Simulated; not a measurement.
Harmonic frequencies (cm⁻¹) at PBE0-D4/def2-TZVP from the program: 118, 167, 304, 376, 440, 590, 660, 811, 879, 916, 920, 991, 1020, 1099, 1144, 1234, 1320, 1354, 1460, 1558, 2078, 2585, 2676, 3122, 3184, 3195, 3611.

Each molecule was computed in one conformer, which needn't be the lowest.

(1) Which molecule is it?
A. `BNC=C=C`
B. `NBC1C=C1`
C. `CB1N=C1C`
D. `BC1C=CN1`

Results:

(1) A.

Wall-clock times of runs on species here: PBE0-D4/def2-TZVP vibrational analysis (4 runs), 2 to 3.5 min each. They ran on 2 threads of various Arm Neoverse and Intel Xeon processors. Shared hosts; development build.
